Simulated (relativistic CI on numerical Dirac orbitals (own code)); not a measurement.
## Fl¹⁰⁰⁺: q coefficients and field-shift factors

Calculated at this level of theory: Dirac-Coulomb-Breit CI, orbitals from a KLI potential per configuration, derivatives by finite differences, unscaled Slater integrals, QED left out (own radial code, finite nucleus).

Configurations in the expansion (outside the closed core [Ne]): 3s2 3p2, 3s2 3p 3d, 3s 3p3, 3s2 3d2, 3p4, 3s 3p2 3d, 3p2 3d2, 3s 3p 3d2. Levels of other configurations are missing.

With x = (α/α₀)² − 1 an excitation energy changes as ω = ω₀ + qx; K = 2q/ω₀ is the relative enhancement. Terms are leading LS components, so labels can repeat. The field-shift factor is F = δν/δ⟨r²⟩ for the transition from the lowest level.

Lowest level 3s2 3p2 3P_0.

```csv
Level,ω₀ (cm⁻¹),q (cm⁻¹),F (GHz/fm²)
3s2 3p2 3P_1,26714859,4.923e+07,-107000
3s2 3p2 1D_2,26817928,4.916e+07,-107000
3s 3p3 3P°_2,29562471,4.895e+07,-430000
3s2 3p 3d 3F°_2,29830348,4.945e+07,-122000
3s 3p3 1P°_1,29836486,4.912e+07,-330000
3s2 3p 3d 3D°_1,30661882,4.95e+07,-223000
3s 3p2 3d 3D_1,32756204,4.926e+07,-446000
3s 3p2 3d 3D_2,32873435,4.93e+07,-446000
3s2 3p 3d 3P°_2,34873217,5.465e+07,-105000
3s2 3p 3d 3F°_3,34916457,5.466e+07,-104000
3s 3p2 3d 3D_3,37733641,5.437e+07,-444000
3s 3p2 3d 3D_2,37960031,5.448e+07,-445000
3s2 3p2 3P_2,53701770,9.867e+07,-219000
```

At this charge energies of transitions that change n are usually good to better than 1 %, and those within a shell (Δn = 0) to a few per cent.

(1) Which transition from the lowest level has the largest |K|?

Results:

(1) 3s2 3p2 3P_1 at 26714859 cm⁻¹, K = 3.69.
